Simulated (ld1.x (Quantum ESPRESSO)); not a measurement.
**zinc (Zn): PAW pseudisation with PBE, scalar-relativistic reference atom.**

zinc (Zn), PAW, made with ld1.x (Quantum ESPRESSO) 7.5 (PBE, scalar-relativistic). Core [Ne], reference 3s2 3p6 3d10 4s1.5 4p0 (charge +0.5). Waves: 3s (bound): rcut 0.90, rcutus 1.20 bohr; 4s (bound): rcut 0.90, rcutus 1.20 bohr; 3p (bound): rcut 1.00, rcutus 1.15 bohr; 4p (bound, empty): rcut 1.00, rcutus 1.15 bohr; 3d (bound): rcut 0.85, rcutus 1.00 bohr; 3d channel at -0.2 Ry: rcut 0.85, rcutus 1.00 bohr. Local part: all-electron potential smoothed inside 1.00 bohr (lloc = -1). Core correction: a·sin(br)/r model core inside 0.65 bohr. Augmentation charge: BESSEL, radius 0.75 bohr.

All-electron outer shells of the reference configuration (PBE, scalar-relativistic, ld1.x):

```
shell  level (eV)  outermost node (bohr)  outermost maximum (bohr)
   2p    -1008.58                      –                      0.15
   3s     -133.85                   0.28                      0.59
   3p      -88.02                   0.25                      0.59
   3d      -14.74                      –                      0.57
   4s       -9.84                   0.85                      2.04
   4p       -4.24                   0.92                      2.75
```

**Question.** Does the generator finish with these settings?

**Answer.** Yes, a potential is produced and its reference levels are reproduced.

**Question.** Is the overlap operator S = 1 + Σ q|β⟩⟨β| positive definite (Bessel basis up to 400 Ry)?

**Answer.** No: its lowest eigenvalue is -0.479, in the p channel, so the generalised eigenproblem breaks down once the basis is large enough.

**Question.** Tests: 3s2 3p6 3d10 4s2 4p0; 3s2 3p6 3d10 4s1 4p0; 3s2 3p6 3d10 4s0 4p0; 3s2 3p6 3d10 4s0 4p2; 3s2 3p5 3d10 4s2 4p0; 3s2 3p6 3d9 4s2 4p0; 3s2 3p6 3d9 4s2 4p1. Which has the largest error in its energy relative to the reference configuration, and how large is it?

**Answer.** 3s2 3p5 3d10 4s2 4p0, with -40 meV (all-electron minus pseudo) on +88.09 eV.

The ghost test of this file was not conclusive. Its overlap operator is not positive definite in a basis up to 400 Ry (lowest eigenvalue p -0.48), so the file is unfit for use: the generalised eigenproblem breaks down once the basis is large enough, and its test numbers describe a broken file.

The calculation behind this took 3.5 s (wall time) on one thread (processor not recorded).
